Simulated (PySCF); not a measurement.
An excited-state job on `PP1CCPCC1`.

Method: TDDFT CAM-B3LYP/def2-SVPD, vertical, gas phase, core orbitals frozen in the response (PySCF 2.14.0, density-fitted response routines). Geometry: GFN2-xTB. The input is one job of a driver script: a line of settings, then coordinates in Å.

Command:
```bash
OMP_NUM_THREADS=1 python probes_run.py task.json out
```

Input:
```
{"job": {"kind": "uv", "xc": "CAM-B3LYP", "basis": "def2-SVPD", "nstates": 8, "ntriplets": 3}, "charge": 0, "multiplicity": 1}
P      2.729519     0.499227     0.816649
P      1.165352     0.005749    -0.606473
C      0.312697    -1.305710     0.407067
C     -1.063902    -1.625185    -0.160736
P     -2.333282    -0.274911    -0.005946
C     -1.391254     1.143376    -0.753474
C     -0.004467     1.391583    -0.175155
H      3.326708     1.409806    -0.051777
H      3.549953    -0.537926     0.379078
H      0.938104    -2.204980     0.378683
H      0.236032    -0.978792     1.449825
H     -1.484546    -2.500023     0.346762
H     -0.988238    -1.873165    -1.224941
H     -2.007692     0.049574     1.320873
H     -2.018476     2.031087    -0.616862
H     -1.327705     0.954445    -1.830297
H     -0.055188     1.507525     0.913050
H      0.407627     2.314638    -0.597982
```

Output:
```
coarse grid: 16040 points
cycle   1  E = -1182.4249360596  dE =  7.778e-01  |g| = 2.595e-01  |ddm| = 5.978e+00
cycle   2  E = -1182.4387449917  dE = -1.381e-02  |g| = 1.948e-01  |ddm| = 9.433e-01
cycle   3  E = -1182.4482251935  dE = -9.480e-03  |g| = 5.735e-02  |ddm| = 3.164e-01
cycle   4  E = -1182.4491663291  dE = -9.411e-04  |g| = 9.767e-03  |ddm| = 1.251e-01
cycle   5  E = -1182.4492018269  dE = -3.550e-05  |g| = 2.394e-03  |ddm| = 3.646e-02
cycle   6  E = -1182.4492040048  dE = -2.178e-06  |g| = 8.466e-04  |ddm| = 9.722e-03
final grid: 139704 points
cycle   7  E = -1182.5971465634  dE = -3.775e-05  |g| = 2.841e-03  |ddm| = 9.000e-02
cycle   8  E = -1182.5971469345  dE = -3.711e-07  |g| = 2.724e-03  |ddm| = 1.251e-02
cycle   9  E = -1182.5971488301  dE = -1.896e-06  |g| = 3.426e-04  |ddm| = 3.716e-03
cycle  10  E = -1182.5971488641  dE = -3.406e-08  |g| = 1.123e-04  |ddm| = 1.164e-03
cycle  11  E = -1182.5971488683  dE = -4.145e-09  |g| = 2.506e-05  |ddm| = 3.689e-04
cycle  12  E = -1182.5971488685  dE = -2.251e-10  |g| = 6.325e-06  |ddm| = 8.147e-05
converged SCF energy = -1182.5971488685

Static polarisability (au): isotropic 121.860, principal 101.363 115.101 149.116

Singlet excitations
state   eV       nm        f      main configurations
  1   5.6817    218.2   0.16734   H->L 0.86
  2   6.0461    205.1   0.03497   H->L+3 0.81, H->L+8 0.09
  3   6.1355    202.1   0.05959   H->L+2 0.92
  4   6.2226    199.2   0.00121   H->L+1 0.49, H->L+5 0.44
  5   6.4685    191.7   0.01105   H-1->L 0.63, H-1->L+4 0.26
  6   6.5350    189.7   0.04373   H-1->L+1 0.66, H-1->L+5 0.13, H-1->L+3 0.10
  7   6.9732    177.8   0.03012   H->L+4 0.75
  8   7.0443    176.0   0.07576   H-1->L+4 0.36, H-1->L+7 0.23, H-1->L 0.23

Triplet excitations (Tamm-Dancoff, eV): 4.5222 5.2457 5.4761
```

The SCF starts on a coarse grid where the log names one; the energy can jump when the final grid takes over, and dE then counts from the start density on the new grid. H and L stand for HOMO and LUMO; the number after each pair is its weight.

**Question.** How does the lowest singlet excitation compare with the HOMO–LUMO gap?

**Answer.** HOMO -7.64 eV and LUMO 0.99 eV give a gap of 8.63 eV; S1 at 5.68 eV lies 2.95 eV below it.

Main results: HOMO -7.64 eV, LUMO 0.99 eV; lowest singlet 5.68 eV; lowest triplet 4.52 eV (Tamm–Dancoff); mean polarisability 121.9 au.

**Question.** How long does this job take on Arm Neoverse V2, one thread, shared host with 192 logical CPUs at a one-minute load of 32? And the peak memory of the process?

**Answer.** About 49 s, with 1.1 GiB resident at the peak, the Python interpreter and its libraries included.

One conformer stands for the species.
Labels such as C1 count atoms from 1, the log's own numbers from 0.
